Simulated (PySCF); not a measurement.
**Assignment exercise: C₆H₇FSi**

Molfile (atoms numbered from 1):
```
C6H7FSi
     RDKit          3D

 15 15  0  0  0  0  0  0  0  0999 V2000
    3.8463   -1.5539   -0.1277 F   0  0  0  0  0  0  0  0  0  0  0  0
    3.5166   -0.2535    0.2074 C   0  0  0  0  0  0  0  0  0  0  0  0
    2.0876   -0.0432    0.1557 C   0  0  0  0  0  0  0  0  0  0  0  0
    0.8881    0.0725    0.0960 C   0  0  0  0  0  0  0  0  0  0  0  0
   -0.4996    0.1611    0.0150 C   0  0  0  0  0  0  0  0  0  0  0  0
   -1.3295    1.1958    0.2397 C   0  0  0  0  0  0  0  0  0  0  0  0
   -2.7126    0.6621   -0.0115 C   0  0  0  0  0  0  0  0  0  0  0  0
   -1.9099   -1.0429   -0.4252 Si  0  0  0  0  0  4  0  0  0  0  0  0
    4.0369    0.3954   -0.5092 H   0  0  0  0  0  0  0  0  0  0  0  0
    3.9038   -0.0841    1.2206 H   0  0  0  0  0  0  0  0  0  0  0  0
   -1.0890    2.2055    0.5377 H   0  0  0  0  0  0  0  0  0  0  0  0
   -3.3559    0.7137    0.8671 H   0  0  0  0  0  0  0  0  0  0  0  0
   -3.2309    1.1821   -0.8174 H   0  0  0  0  0  0  0  0  0  0  0  0
   -2.1657   -2.1264    0.5200 H   0  0  0  0  0  0  0  0  0  0  0  0
   -1.9905   -1.4763   -1.8175 H   0  0  0  0  0  0  0  0  0  0  0  0
  1  2  1  0
  2  3  1  0
  3  4  3  0
  4  5  1  0
  5  6  2  0
  6  7  1  0
  7  8  1  0
  8  5  1  0
  2  9  1  0
  2 10  1  0
  6 11  1  0
  7 12  1  0
  7 13  1  0
  8 14  1  0
  8 15  1  0
M  END
```

PySCF calculation with GFN2-xTB geometry and GIAO PBE0/pcSseg-1 shieldings; a single conformation, non-relativistic Hamiltonian, rapidly exchanging positions averaged, isolated molecule.

δ = σ(ref) − σ, references computed at the same level: TMS for $^{13}$C (186.93 ppm), $^{1}$H (31.72 ppm).

Question: Assign these signals to the numbered atoms. $^{13}$C{$^{1}$H} NMR (computed): δ 163.1 (CH), 133.9 (C), 96.6 (C), 96.2 (C), 74.6 (CH2), 19.2 (CH2).

Answer: 
| δ (ppm) | atoms | environment | reason |
| --- | --- | --- | --- |
| 163.1 | C6 | alkene CH | as expected for a trigonal carbon in a double bond |
| 133.9 | C5 | fully substituted alkene carbon | an sp2 carbon of a C=C bond |
| 96.6 | C3 | alkyne carbon | sp carbons lie upfield of alkene carbons because the cylindrical π system leaves one tensor component strongly shielded |
| 96.2 | C4 | alkyne carbon | – |
| 74.6 | C2 | propargylic sp3 CH2 bonded to F | deshielded by the electronegative neighbour |
| 19.2 | C7 | allylic sp3 CH2 bonded to Si | – |

C3 and C4 lie closer than the usual error of such a calculation, so a measured spectrum could show them in the other order.

Question: Assign these signals to the numbered atoms. $^{1}$H NMR (600 MHz, computed): δ 7.16 (t, 1H), 5.55 (m, 2H), 5.09 (m, 2H), 1.97 (m, 2H).

Answer: 
| δ (ppm) | atoms | environment | reason |
| --- | --- | --- | --- |
| 7.16 | H11 | hydrogen on an alkene CH | attached to an sp2 carbon and in the plane of the double bond |
| 5.55 | H9/H10 | hydrogen on a propargylic sp3 CH2 bonded to F | its carbon carries F, hence the downfield position |
| 5.09 | H14/H15 | hydrogen on a silicon bonded to 2 C, in a 4-membered ring | – |
| 1.97 | H12/H13 | hydrogen on an allylic sp3 CH2 bonded to Si | allylic position |

Splittings by $^{19}$F in the carbon and heteronuclear signals aren't shown, as no couplings were computed. Shifts are as computed. Against solution values, carbons near 30 ppm lie about +3 ppm off and those near 130 ppm about +5 ppm. Of 1309 compounds with measured shifts, 239 miss one by over three times the rms of a fit or turn the order of signals round; such compounds aren't used in these exercises. No couplings were computed; multiplicities are counted from neighbouring protons, with m where these are inequivalent, close in shift, in a saturated or five-membered ring or joined by F or P, and br s for small geminal =CH2 splittings.

Cost: the PBE0/pcSseg-1 NMR shielding run behind this (15 atoms in its input) took 55 s on one thread of Arm Neoverse N1, with a peak memory of 0.8 GiB. The host was shared with other jobs.
